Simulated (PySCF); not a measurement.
Isomers of C6H6F2S, mass 148.016 u with the commonest isotopes. Computed with CAM-B3LYP/def2-SVPD in PySCF (dipole) on a GFN2-xTB geometry, gas phase. One conformer each, none proved a minimum here; rigid rotors.

Task: Order these by radius of gyration √(Σ m r²/M), largest first.
A. `FC1(F)[C@@H]2CC(=S)[C@H]1C2`
B. `[F:1][CH:2]([F:3])[C@@H:4]1[CH:5]=[CH:6][C:7](=[S:8])[CH2:9]1` with F1–C2–C4–C5 -63°
C. `[F:1][CH:2]([F:3])[C:4]1=[CH:5][C:6](=[S:7])[CH2:8][CH2:9]1` with F1–C2–C4–C5 -124°

Result: C (2.416 Å), B (2.367 Å), A (1.991 Å).

Task: Order these by rotational constant B, largest first.
A. `FC1(F)[C@@H]2CC(=S)[C@H]1C2`
B. `[F:1][CH:2]([F:3])[C@@H:4]1[CH:5]=[CH:6][C:7](=[S:8])[CH2:9]1` with F1–C2–C4–C5 -63°
C. `[F:1][CH:2]([F:3])[C:4]1=[CH:5][C:6](=[S:7])[CH2:8][CH2:9]1` with F1–C2–C4–C5 -124°

Result: A (1070 MHz), B (721.5 MHz), C (653.2 MHz).

Task: Order these by dipole moment, smallest first.
A. `[F:1][CH:2]([F:3])[C:4]1=[CH:5][C:6](=[S:7])[CH2:8][CH2:9]1` with F1–C2–C4–C5 -124°
B. `FC1(F)[C@@H]2CC(=S)[C@H]1C2`
C. `[F:1][CH:2]([F:3])[C@@H:4]1[CH:5]=[CH:6][C:7](=[S:8])[CH2:9]1` with F1–C2–C4–C5 -63°

Result: A (1.42 D), C (2.04 D), B (3.17 D).

| SMILES | point group | Ia (u·Å²) | Ib (u·Å²) | Ic (u·Å²) | κ | μa (D) | μb (D) | μc (D) |
| --- | --- | --- | --- | --- | --- | --- | --- | --- |
| FC(F)[C@@H]1C=CC(=S)C1 | C1 | 149.44 | 700.47 | 808.53 | -0.93 | 1.15 | 1.62 | 0.48 |
| FC1(F)[C@@H]2CC(=S)[C@H]1C2 | C1 | 186.99 | 472.45 | 514.24 | -0.90 | 1.14 | 2.87 | 0.72 |
| FC(F)C1=CC(=S)CC1 | near Cs | 137.95 | 773.70 | 816.53 | -0.98 | 1.33 | 0.49 | 0.06 |

Cost: 3 timed runs behind this (TDDFT CAM-B3LYP/def2-SVPD; inputs of 15 atoms) took 71 to 84 s of wall time each, on one thread of Intel Xeon. The hosts were shared with other jobs.
